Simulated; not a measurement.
Q: The uranium ion U2+, configuration [Rn] 5f3 7p1 (not the ground configuration). Method: Dirac Kohn-Sham, PBEsol, spin-unpolarised, spherical densities, point nucleus; open shells are shared between the two j in proportion to 2j + 1; computed with a radial shooting solver on a logarithmic mesh with Libxc functionals. Some entries of the table are withheld. Estimate them.

orbital      occ.  eigenvalue (eV)  <r^2> (bohr^2)
1s1/2           2              (1)       0.0002614
2s1/2           2        -21641.70        0.003854
2p1/2           2        -20864.74        0.002657
2p3/2           4        -17036.87        0.003823
3s1/2           2        -5474.228         0.02494
3p1/2           2        -5122.149         0.02241
3p3/2           4        -4240.186         0.02854
3d3/2           4        -3684.484         0.02142
3d5/2           6        -3505.609         0.02305
4s1/2           2        -1406.106          0.1157
4p1/2           2        -1247.756          0.1155
4p3/2           4        -1017.735          0.1431
4d3/2           4        -766.0772             (2)
4d5/2           6        -723.7978             (3)
4f5/2           6        -393.0177          0.1453
4f7/2           8        -382.0039          0.1497
5s1/2           2        -324.6425             (4)
5p1/2           2        -263.2425          0.5422
5p3/2           4        -208.7468          0.6728
5d3/2           4              (5)          0.8568
5d5/2           6              (6)          0.9135
6s1/2           2              (7)           2.408
6p1/2           2         -45.7647           2.997
6p3/2           4         -36.6324           3.855
5f5/2     1.28571         -19.4415           2.434
5f7/2     1.71429         -18.5747           2.568
7p1/2    0.333333         -12.4328           18.43
7p3/2    0.666667         -11.0716           22.40

A: 
(1) 1s1/2 eigenvalue (eV): -115814.1
(2) 4d3/2 <r^2> (bohr^2): 0.1426
(3) 4d5/2 <r^2> (bohr^2): 0.1514
(4) 5s1/2 <r^2> (bohr^2): 0.4983
(5) 5d3/2 eigenvalue (eV): -119.1358
(6) 5d5/2 eigenvalue (eV): -111.0681
(7) 6s1/2 eigenvalue (eV): -63.5817

Run time: the run behind this took 0.19 s of wall time on one thread (processor not recorded).
